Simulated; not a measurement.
Fr I, 87 electrons, occupied as [Rn] 7s1.

All-electron calculation, scalar-relativistic Kohn-Sham, LDA (Slater exchange, VWN5 correlation), spin-polarised, spherical densities, point nucleus; open shells are filled with parallel spins first (spin-orbit coupling, left out, can overturn this in heavy ions); hard spherical wall at 4 bohr. Program: a radial shooting solver on a logarithmic mesh with Libxc functionals.

Energy parts (hartree):
part                       energy
total                 -24245.0148
kinetic                27936.0399
electron-nucleus      -60971.3857
Hartree                 9206.3791
exchange-correlation    -416.0481

Orbitals (lengths in bohr, moments of r in powers of bohr; r(max) is where P^2 peaks):
orbital,occ.,eigenvalue (hartree),r(max),<r>
1s up,1,-3723.898,0.008949,0.01480
1s down,1,-3723.897,0.008949,0.01480
2s up,1,-680.9713,0.05253,0.06221
2s down,1,-680.9705,0.05253,0.06221
2p up,3,-575.5376,0.04427,0.05720
2p down,3,-575.5369,0.04427,0.05720
3s up,1,-167.6742,0.1483,0.1605
3s down,1,-167.6735,0.1483,0.1605
3p up,3,-137.9777,0.1498,0.1636
3p down,3,-137.9769,0.1498,0.1636
3d up,5,-110.0081,0.1221,0.1484
3d down,5,-110.0073,0.1221,0.1484
4s up,1,-40.24901,0.3316,0.3503
4s down,1,-40.24784,0.3316,0.3503
4p up,3,-30.53222,0.3521,0.3754
4p down,3,-30.53094,0.3521,0.3754
4d up,5,-20.02363,0.3562,0.3916
4d down,5,-20.02223,0.3562,0.3916
4f up,7,-8.60764,0.3138,0.3973
4f down,7,-8.60618,0.3138,0.3973
5s up,1,-7.79059,0.7033,0.7497
5s down,1,-7.78779,0.7033,0.7496
5p up,3,-4.91560,0.7826,0.8487
5p down,3,-4.91211,0.7825,0.8485
5d up,5,-1.77213,0.9095,1.041
5d down,5,-1.76695,0.9091,1.041
6s up,1,-0.76156,1.591,1.762
6s down,1,-0.75224,1.591,1.758
6p up,3,-0.15446,1.947,2.083
6p down,3,-0.14173,1.941,2.074
6d up,0,0.53398,2.515,2.425
6d down,0,0.55376,2.498,2.415
7s up,1,0.78583,2.927,2.507
7s down,0,0.81210,2.922,2.506
7p up,0,1.29723,3.082,2.445
7p down,0,1.32168,3.078,2.450

The highest occupied level is 7s up at 21.384 eV. The configuration is held as typed, so some empty levels lie below it. The density falls to 0.001 e/bohr^3 at r = 3.75 bohr.

Time and hardware: the calculation behind this took 0.32 s of wall time on one thread (processor not recorded).
